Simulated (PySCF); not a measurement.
Species: C8H8O (charge +1 and doublet state).
Cartesian coordinates in Å at the GFN2-xTB level; atoms count from 1:
```xyz
17
C8H8O angstrom
C      2.3616   -0.4055   -0.0045
C      1.3588   -1.3406    0.0862
C      0.0368   -0.8669    0.0668
O     -1.0455   -1.5985    0.1442
C     -2.2037   -0.7857    0.1005
C     -1.7335    0.6678   -0.0281
C     -0.2562    0.5336   -0.0424
C      0.7682    1.4476   -0.1326
C      2.0760    0.9713   -0.1139
H      3.3922   -0.7251    0.0080
H      1.5559   -2.3973    0.1682
H     -2.8175   -1.1262   -0.7427
H     -2.7814   -0.9804    1.0128
H     -2.0752    1.2927    0.8030
H     -2.1059    1.1496   -0.9377
H      0.5676    2.5043   -0.2142
H      2.8948    1.6715   -0.1836
```

Identity: `[CH]1C=C2OCCC2=C[CH+]1` [radical] (charge +1).

Method used: UKS B3LYP, pcH-1 on C H O, non-relativistic, mean-field spin-orbit, GIAO (PySCF 2.14.0). Geometry: GFN2-xTB; no solvent, vibrations or thermal averaging. The geometry wasn't refined by DFT: couplings that depend on bond lengths, twists or pyramidal angles can differ widely from those at the functional's own minimum, by a factor of two or more for some ions and for spin on atoms past the first row. Stability of the SCF solution: not tested.

Task: Match the computed a_iso(1H) values +67.4, +52.6, -23.1, -6.8, +5.4, -1.9 MHz (means over equivalent nuclei) with the sites H10; H11; H12/H13; H14/H15; H16; H17.

Result: 
```csv
site,a_iso (MHz),ρ(0) (bohr⁻³),position,distance from C9 (Å),bound to,spin population there,largest |T| (MHz)
H10,-1.9,-0.0004,2 bonds from C9,2.15,C1,0.00,5.2
H11,-6.8,-0.0015,3 bonds from O4,3.42,C2,+0.07,6.7
H12/H13,+52.6,+0.0118,2 bonds from O4,5.36,C5,-0.01,5.6
H14/H15,+67.4,+0.0151,2 bonds from C7,4.26,C6,-0.02,5.1
H16,+5.4,+0.0012,"2 bonds from C7, on C8 of spin population -0.13",2.15,C8,-0.13,2.9
H17,-23.1,-0.0052,1 bond from C9,1.08,C9,+0.35,15.3
```

ρ(0) is the spin density at the nucleus and T the dipolar tensor; entries for several nuclei are means. The Mulliken spin populations are largest on C9 (+0.35), C7 (+0.25), O4 (+0.24) and C3 (+0.17). Four atoms exceed +0.15. The positive populations add up to 1.18 and the negative ones to -0.18, together 2S = 1. Main spin sites, with 60 % or more of the largest population: O4, C7, C9; positions count bonds from the nearest.

The spin density at the nucleus, in bohr⁻³, is negative for C8 (-0.0196), C6 (-0.0105) and C5 (-0.0089), for instance. A restricted open-shell determinant has no negative spin density anywhere; here it arises because α and β orbitals differ (spin polarisation).

Nuclei that the bonding pattern makes equivalent are averaged, as if the motion that swaps them (rotation, inversion, ring flip) were fast.

C1, the radical centre as drawn in `[CH]1C=C2OCCC2=C[CH+]1`, holds a spin population of 0.00 out of 1.

Time and hardware: the PySCF run behind this (17 atoms in its input) took 95 s (wall time) on one thread of Arm Neoverse V1, with a peak memory of 1 GiB. The host was shared with other jobs.
